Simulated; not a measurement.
Yb LXVII, 4 electrons, occupied as [He] 2s2. Calculated with a radial shooting solver on a logarithmic mesh with Libxc functionals: scalar-relativistic Kohn-Sham, exchange-only B88, spin-unpolarised, spherical densities, point nucleus.

Local quantities along the radius. ELF = 1/(1 + alpha^2) is the electron localisation function; alpha = (tau - tau_W)/tau_unif compares the Pauli kinetic energy density with that of the uniform gas; 4 pi r^2 rho is in e/bohr. tau is taken from the large components.

| r (bohr) | ELF | alpha | 4 pi r^2 rho |
|---|---|---|---|
| 0.000891 | 1.000 | 0.0002002 | 4.958 |
| 0.001097 | 1.000 | 0.0002307 | 6.885 |
| 0.001362 | 1.000 | 0.0002732 | 9.612 |
| 0.00169 | 1.000 | 0.0003322 | 13.30 |
| 0.002081 | 1.000 | 0.0004128 | 17.99 |
| 0.002582 | 1.000 | 0.0005360 | 24.28 |
| 0.003179 | 1.000 | 0.0007167 | 31.88 |
| 0.003946 | 1.000 | 0.001016 | 41.42 |
| 0.004897 | 1.000 | 0.001521 | 52.39 |
| 0.006029 | 1.000 | 0.002384 | 63.67 |
| 0.007483 | 1.000 | 0.004086 | 74.86 |
| 0.009287 | 1.000 | 0.007639 | 83.57 |
| 0.01143 | 1.000 | 0.01537 | 87.41 |
| 0.01419 | 0.999 | 0.03581 | 84.62 |
| 0.01761 | 0.991 | 0.09634 | 74.17 |
| 0.02169 | 0.923 | 0.2895 | 58.48 |
| 0.02691 | 0.495 | 1.010 | 40.81 |
| 0.03314 | 0.107 | 2.886 | 27.97 |
| 0.04113 | 0.066 | 3.773 | 22.91 |
| 0.05104 | 0.300 | 1.527 | 25.14 |
| 0.06284 | 0.880 | 0.3700 | 28.39 |
| 0.07799 | 0.994 | 0.07783 | 26.59 |
| 0.0968 | 1.000 | 0.01688 | 18.55 |
| 0.1192 | 1.000 | 0.003928 | 9.367 |
| 0.1479 | 1.000 | 0.0008382 | 3.041 |
| 0.1836 | 1.000 | 0.0001651 | 0.5935 |
| 0.226 | 1.000 | 0.00003054 | 0.06862 |
| 0.2805 | 1.000 | 4.419e-06 | 0.003474 |

On this mesh the ELF has minima near r = 0.037 bohr, which separate the shells.

Run time: the calculation behind this took 0.05 s on one thread of Arm Neoverse N1. The host was shared with other jobs, which can slow a run.
